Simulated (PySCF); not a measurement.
## [Ra(H2CO)2]2+ at several levels of theory

Computed with PySCF 2.14.0 (density fitting, no spin-orbit coupling) at the geometry relaxed with TPSS:

```xyz
9
[Ra(H2CO)2]2+ (singlet)
Ra    0.0000    0.0000    0.0000
O     0.0000    0.0000    2.6796
C     0.0000    0.0000    3.9131
H     0.9528    0.0000    4.4846
H    -0.9528    0.0000    4.4846
O     0.0000    0.0000   -2.6796
C     0.0000    0.0000   -3.9131
H     0.9528    0.0000   -4.4846
H    -0.9528    0.0000   -4.4846
```

```csv
level,basis,state,HOMO (eV),gap (eV),charge on Ra1 (e),dipole about the centre of mass (D),largest force component (eV/Å)
TPSS,"Ra CRENBL with ECP78, O def2-SVP, C def2-SVP, H def2-SVP",singlet,-14.66,4.02,1.67,0.00,0.00
r2SCAN,the same,singlet,-14.82,4.28,1.71,0.00,0.63
TPSS,"Ra CRENBL with ECP78, O def2-TZVP, C def2-TZVP, H def2-TZVP",singlet,-14.77,4.06,1.80,0.00,0.34
TPSS,"Ra cc-pVDZ-X2C, O x2c-SVPall, C x2c-SVPall, H x2c-SVPall",singlet,-14.68,3.95,1.62,0.00,0.05
```

Charges are Mulliken's, which hang on the basis. The relaxation used the grid (50, 194), these runs (75, 302) or, all-electron (x2c bases, spin-free X2C Hamiltonian), (99, 590).

Question: A further run in the first row's basis gives HOMO (eV) -14.81, gap (eV) 4.29, charge on Ra1 (e) 1.74, dipole about the centre of mass (D) 0.00, largest force component (eV/Å) 1.14. Which level was it?
A. BLYP
B. wB97X
C. M06-L

Answer: C. The others give HOMO -18.58 eV (wB97X); -14.43 eV (BLYP).

In the first row's basis the gap widens with exact exchange: 3.7 to 4.3 eV for BLYP, TPSS, r2SCAN, M06-L (none); 11.1 eV for wB97X (rising or full at long range).

No frequency check is given that shows the relaxed geometry to be a minimum.

Run times: 7 timed runs behind this (inputs of 9 atoms) took 5 to 49 s of wall time each (median 8.8 s), on 2 threads of Arm Neoverse V2. The hosts were shared with other jobs.
